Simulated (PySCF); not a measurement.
Series: cubes and dodecahedra that hold an electron or an anion. All species are isolated molecules in the gas phase. Each species was relaxed from one start; no search for lower structures was made at this level. Strings in code marks are SMILES.

The S1 excitation (TDA) from two functionals at the same geometries (PBE-D3(BJ)/def2-SVP), both in PySCF: PBE-D3(BJ)/def2-SVP and B3LYP-D3(BJ)/def2-SVP. B3LYP has the VWN-RPA correlation part, as in Gaussian. Excitations are Tamm–Dancoff values on a coarser integration grid. The basis has no diffuse functions, so Rydberg states are missing or too high.

```tsv
species	B3LYP-D3(BJ)/def2-SVP (eV)
perfluorocubane C8F8 `FC12C3(F)C4(F)C1(F)C1(F)C2(F)C3(F)C41F`	4.84
perfluorooctasilacubane Si8F8 `F[Si]12[Si]3(F)[Si]4(F)[Si]1(F)[Si]1(F)[Si]2(F)[Si]3(F)[Si]41F`	2.48
Si8Cl8 cube `Cl[Si]12[Si]3(Cl)[Si]4(Cl)[Si]1(Cl)[Si]1(Cl)[Si]2(Cl)[Si]3(Cl)[Si]41Cl`	2.29
Ge8F8 cube `[F][Ge]12[Ge]3([F])[Ge]4([F])[Ge]1([F])[Ge]1([F])[Ge]2([F])[Ge]3([F])[Ge]41[F]`	2.02
```

Question: What does PBE-D3(BJ)/def2-SVP give for each?

Answer: 
- perfluorocubane C8F8 `FC12C3(F)C4(F)C1(F)C1(F)C2(F)C3(F)C41F`: 3.93
- perfluorooctasilacubane Si8F8 `F[Si]12[Si]3(F)[Si]4(F)[Si]1(F)[Si]1(F)[Si]2(F)[Si]3(F)[Si]41F`: 2.35
- Si8Cl8 cube `Cl[Si]12[Si]3(Cl)[Si]4(Cl)[Si]1(Cl)[Si]1(Cl)[Si]2(Cl)[Si]3(Cl)[Si]41Cl`: 2.01
- Ge8F8 cube `[F][Ge]12[Ge]3([F])[Ge]4([F])[Ge]1([F])[Ge]1([F])[Ge]2([F])[Ge]3([F])[Ge]41[F]`: 1.67
Over these rows, drawn at random from the members with no instability flagged (it was tested for open shells, ions and some series alone), PBE minus B3LYP-D3(BJ): mean -0.42 eV, from -0.90 eV to -0.13 eV.
